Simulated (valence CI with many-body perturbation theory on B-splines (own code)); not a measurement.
## Energy levels of Fl99+

Calculated by configuration interaction combined with many-body perturbation theory (CI+MBPT): five valence electrons over a frozen Dirac-Fock core [Ne], radial functions for each j: 11 s, 11 p, 10 d, 8 f, 5 g, 2 h, with the one-electron correlation potential Σ1, the two-electron term Σ2, the three-electron term Σ3, Breit, model QED; selected CI, second order for the rest, scaled by the run's own slope (own B-spline code, finite nucleus).

The last digits are not significant, and no measured levels were compared; by estimate large intervals hold to a few tenths of a per cent, small ones and those within an open d or f shell to about a per cent. Among the levels kept, up to 4000 cm⁻¹ of a level comes from second order outside the variational space, and about a tenth of that is noise between levels of different J, which matters for small intervals. The start configuration was taken from a lighter ion of the sequence.

Levels 1 to 45 of 194, with energies above the lowest level, (3s^2 3p1/2^2 3p3/2) J=3/2. "Leading %" is the weight of the configuration and term that name the level; weights of strongly mixed levels are sums over their largest components and can fall short. In the jj column 3d3/2^4 stands for four electrons in 3d with j = 3/2.

```csv
No.,Configuration,Term,J,E (× 10³ cm⁻¹),Leading %,Second component,g,Leading jj
1,3s2.3p3,2P°,3/2,0.00,50,28 % 3s2.3p3 2D°,1.302,3s^2 3p1/2^2 3p3/2 (100 %)
2,3s2.3p2.3d,2D,3/2,3271.9,44,32 % 3s2.3p2.3d 4F,0.762,3s^2 3p1/2^2 3d3/2 (100 %)
3,3s2.3p2.3d,2D,5/2,8222.8,37,18 % 3s2.3p2.3d 4D,1.168,3s^2 3p1/2^2 3d5/2 (100 %)
4,3s2.3p3,4S°,3/2,26483,55,44 % 3s2.3p3 2D°,1.436,3s^2 3p1/2 3p3/2^2 (100 %)
5,3s2.3p3,2D°,5/2,26611,100,,1.161,3s^2 3p1/2 3p3/2^2 (100 %)
6,3s2.3p3,2P°,1/2,26845,100,,0.610,3s^2 3p1/2 3p3/2^2 (100 %)
7,3s.3p4,4P,5/2,29246,63,30 % 3s.3p4 2D,1.409,3s 3p1/2^2 3p3/2^2 (93 %)
8,3s.3p4,2P,3/2,29547,24,19 % 3s2.3p2.3d 4F,1.091,3s^2 3p1/2 3p3/2 3d3/2 (55 %)
9,3s.3p4,2S,1/2,29652,42,17 % 3s2.3p2.3d 4D,1.510,3s 3p1/2^2 3p3/2^2 (64 %)
10,3s2.3p2.3d,4F,5/2,29665,47,42 % 3s2.3p2.3d 2F,0.948,3s^2 3p1/2 3p3/2 3d3/2 (98 %)
11,3s2.3p2.3d,4D,1/2,29747,63,13 % 3s2.3p2.3d 2P,0.587,3s^2 3p1/2 3p3/2 3d3/2 (84 %)
12,3s2.3p2.3d,4D,3/2,29759,24,22 % 3s2.3p2.3d 4F,0.914,3s^2 3p1/2 3p3/2 3d3/2 (79 %)
13,3s2.3p2.3d,2G,7/2,29810,58,25 % 3s2.3p2.3d 2F,0.976,3s^2 3p1/2 3p3/2 3d3/2 (100 %)
14,3s2.3p2.3d,2D,5/2,30324,37,24 % 3s2.3p2.3d 2F,1.115,3s^2 3p1/2 3p3/2 3d3/2 (96 %)
15,3s2.3p2.3d,2P,1/2,30535,32,26 % 3s2.3p2.3d 4P,1.656,3s^2 3p1/2 3p3/2 3d3/2 (80 %)
16,3s2.3p2.3d,2D,3/2,30594,24,19 % 3s.3p4 2P,1.171,3s^2 3p1/2 3p3/2 3d3/2 (66 %)
17,3s.3p3.3d,4D°,5/2,32463,28,15 % 3s.3p3.3d 6D°,1.203,3s 3p1/2^2 3p3/2 3d3/2 (98 %)
18,3s.3p3.3d,4D°,3/2,32483,30,17 % 3s.3p3.3d 6D°,1.173,3s 3p1/2^2 3p3/2 3d3/2 (97 %)
19,3s.3p3.3d,4P°,1/2,32535,47,23 % 3s.3p3.3d 6D°,2.183,3s 3p1/2^2 3p3/2 3d3/2 (99 %)
20,3s.3p3.3d,2F°,7/2,32622,29,21 % 3s.3p3.3d 4F°,1.174,3s 3p1/2^2 3p3/2 3d3/2 (99 %)
21,3s.3p3.3d,2D°,3/2,32834,20,12 % 3s.3p3.3d 4D°,1.003,3s 3p1/2^2 3p3/2 3d3/2 (81 %)
22,3s2.3p.3d2,4G°,5/2,32864,28,13 % 3s.3p3.3d 2F°,0.799,3s^2 3p1/2 3d3/2^2 (56 %)
23,3s.3p3.3d,4D°,1/2,33016,37,26 % 3s.3p3.3d 2P°,0.531,3s 3p1/2^2 3p3/2 3d3/2 (80 %)
24,3s2.3p.3d2,4G°,5/2,33246,21,17 % 3s.3p3.3d 2F°,0.844,3s 3p1/2^2 3p3/2 3d3/2 (58 %)
25,3s2.3p.3d2,2P°,1/2,33842,41,28 % 3s2.3p.3d2 4D°,0.612,3s^2 3p1/2 3d3/2^2 (80 %)
26,3s2.3p.3d2,2D°,3/2,33945,34,25 % 3s2.3p.3d2 4F°,0.800,3s^2 3p1/2 3d3/2^2 (79 %)
27,3s2.3p2.3d,4D,7/2,34435,49,36 % 3s2.3p2.3d 4F,1.283,3s^2 3p1/2 3p3/2 3d5/2 (100 %)
28,3s2.3p2.3d,2G,9/2,34584,66,34 % 3s2.3p2.3d 4F,1.150,3s^2 3p1/2 3p3/2 3d5/2 (100 %)
29,3s2.3p2.3d,2P,3/2,34632,49,22 % 3s2.3p2.3d 4P,1.293,3s^2 3p1/2 3p3/2 3d5/2 (100 %)
30,3s2.3p2.3d,2F,5/2,34681,41,25 % 3s2.3p2.3d 2D,1.073,3s^2 3p1/2 3p3/2 3d5/2 (100 %)
31,3s2.3p2.3d,4P,5/2,34874,43,37 % 3s2.3p2.3d 2D,1.281,3s^2 3p1/2 3p3/2 3d5/2 (99 %)
32,3s2.3p2.3d,2F,7/2,34938,70,18 % 3s2.3p2.3d 4F,1.116,3s^2 3p1/2 3p3/2 3d5/2 (100 %)
33,3s2.3p2.3d,2D,3/2,35073,59,23 % 3s2.3p2.3d 2P,0.917,3s^2 3p1/2 3p3/2 3d5/2 (100 %)
34,3s2.3p2.3d,2P,1/2,35095,54,39 % 3s2.3p2.3d 2S,1.212,3s^2 3p1/2 3p3/2 3d5/2 (99 %)
35,3s.3p2.3d2,4F,3/2,35830,44,21 % 3s.3p2.3d2 6G,0.502,3s 3p1/2^2 3d3/2^2 (100 %)
36,3s.3p2.3d2,4F,5/2,35981,21,11 % 3s.3p2.3d2 2F,1.009,3s 3p1/2^2 3d3/2^2 (100 %)
37,3s.3p2.3d2,4P,1/2,36302,41,18 % 3s.3p2.3d2 2P,2.028,3s 3p1/2^2 3d3/2^2 (100 %)
38,3s.3p3.3d,4F°,9/2,37180,52,23 % 3s.3p3.3d 6D°,1.301,3s 3p1/2^2 3p3/2 3d5/2 (99 %)
39,3s.3p3.3d,2D°,5/2,37449,30,21 % 3s.3p3.3d 4D°,1.329,3s 3p1/2^2 3p3/2 3d5/2 (97 %)
40,3s.3p3.3d,4D°,7/2,37548,35,26 % 3s.3p3.3d 2F°,1.257,3s 3p1/2^2 3p3/2 3d5/2 (96 %)
41,3s.3p3.3d,2D°,3/2,37623,36,16 % 3s.3p3.3d 4D°,1.090,3s 3p1/2^2 3p3/2 3d5/2 (94 %)
42,3s.3p3.3d,2F°,7/2,37717,26,17 % 3s.3p3.3d 4D°,1.148,3s 3p1/2^2 3p3/2 3d5/2 (80 %)
43,3s2.3p.3d2,4F°,5/2,37868,23,14 % 3s2.3p.3d2 4D°,1.080,3s^2 3p1/2 3d3/2 3d5/2 (63 %)
44,3s2.3p.3d2,4G°,7/2,37898,47,15 % 3s2.3p.3d2 2G°,1.002,3s^2 3p1/2 3d3/2 3d5/2 (94 %)
45,3s.3p3.3d,2P°,1/2,37929,43,20 % 3s.3p3.3d 4D°,0.849,3s 3p1/2^2 3p3/2 3d5/2 (89 %)
```

The ionisation energy to 3s2.3p2 3P_0 of the next ion comes out as 16796 eV. All 194 levels together are meant to be complete up to 66759 × 10³ cm⁻¹.

A run of the calculation behind this took 2.8 min (wall time) on one thread of Arm Neoverse V1. The host was shared, so the time is rough.
